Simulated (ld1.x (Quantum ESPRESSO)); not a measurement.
Np (Z = 93): ultrasoft pseudisation with BLYP, scalar-relativistic reference atom.

Input for ld1.x (Quantum ESPRESSO) 7.5:

```
&input
   title='Np', zed=93., rel=1, dft='BLYP', iswitch=3,
   config='[Rn] 5f4 6d1 7s1 7p0',
   nld=4, rlderiv=3.55, eminld=-4.0, emaxld=5.0, deld=0.02
 /
 &inputp
   pseudotype=3, tm=.true., lloc=-1, rcloc=2.05,
   nlcc=.true., new_core_ps=.true., rcore=0.75,
   file_pseudopw='Np.UPF', file_wfcaegen='ae.wfc', file_wfcncgen='nc.wfc', file_beta='beta', file_chi='chi', file_wfcusgen='us.wfc'
 /
8
7S  1  0   1.00   0.00  2.50  3.25  0.0
7S  1  0   0.00  -0.35  2.50  3.25  0.0
6P  2  1   6.00   0.00  2.30  2.90  0.0
7P  3  1   0.00   0.00  2.30  2.90  0.0
6D  3  2   1.00   0.00  2.30  2.60  0.0
6D  3  2   0.00   0.10  2.30  2.60  0.0
5F  4  3   4.00   0.00  0.80  1.10  0.0
5F  4  3   0.00  -0.40  0.80  1.10  0.0
 &test
   configts(1)='5f4 6p6 6d1 7s1 7p0'
 /
```

Command:

```bash
ld1.x < Np.in > Np.out
```

The program printed (shortened: banner, matrices, multipoles, cross overlaps and the repeated all-electron block are left out):

```
[... start of the log left out ...]
     Computing logarithmic derivative in   3.52955
       Zero norm: self consistency problem; state:  4 (l=  0, j=0.0)

       Warning: n=2, l=1 expected 0 nodes, found 1
       Setting wfc to zero for this iteration
       (This warning will only be printed once per wavefunction)

       Zero norm: self consistency problem; state:  4 (l=  0, j=0.0)
       Zero norm: self consistency problem; state:  4 (l=  0, j=0.0)
       Zero norm: self consistency problem; state:  4 (l=  0, j=0.0)
       Zero norm: self consistency problem; state:  4 (l=  0, j=0.0)
       Zero norm: self consistency problem; state:  4 (l=  0, j=0.0)
       Zero norm: self consistency problem; state:  4 (l=  0, j=0.0)
       Zero norm: self consistency problem; state:  4 (l=  0, j=0.0)
       Zero norm: self consistency problem; state:  4 (l=  0, j=0.0)
       Zero norm: self consistency problem; state:  4 (l=  0, j=0.0)
       Zero norm: self consistency problem; state:  4 (l=  0, j=0.0)
       Zero norm: self consistency problem; state:  4 (l=  0, j=0.0)
       Zero norm: self consistency problem; state:  4 (l=  0, j=0.0)
       Zero norm: self consistency problem; state:  4 (l=  0, j=0.0)
       Zero norm: self consistency problem; state:  4 (l=  0, j=0.0)
       Zero norm: self consistency problem; state:  4 (l=  0, j=0.0)
       Zero norm: self consistency problem; state:  4 (l=  0, j=0.0)
       Zero norm: self consistency problem; state:  4 (l=  0, j=0.0)
       Zero norm: self consistency problem; state:  4 (l=  0, j=0.0)
       Zero norm: self consistency problem; state:  4 (l=  0, j=0.0)
       Zero norm: self consistency problem; state:  4 (l=  0, j=0.0)
       Zero norm: self consistency problem; state:  4 (l=  0, j=0.0)
       Zero norm: self consistency problem; state:  4 (l=  0, j=0.0)

 %%%%%%%%%%%%%%%%%%%%%%%%%%%%%%%%%%%%%%%%%%%%%%%%%%%%%%%%%%%%%%%%%%%%%%%%%%%%%%
     Error in routine run_pseudo (1):
     Errors in PS-KS equation
 %%%%%%%%%%%%%%%%%%%%%%%%%%%%%%%%%%%%%%%%%%%%%%%%%%%%%%%%%%%%%%%%%%%%%%%%%%%%%%

     stopping ...
```

The run stopped because the pseudo-atom solver did not find the valence states with the expected number of nodes, which is the usual sign of a ghost state.

The run took about 0.94 s on one core of a shared server CPU.
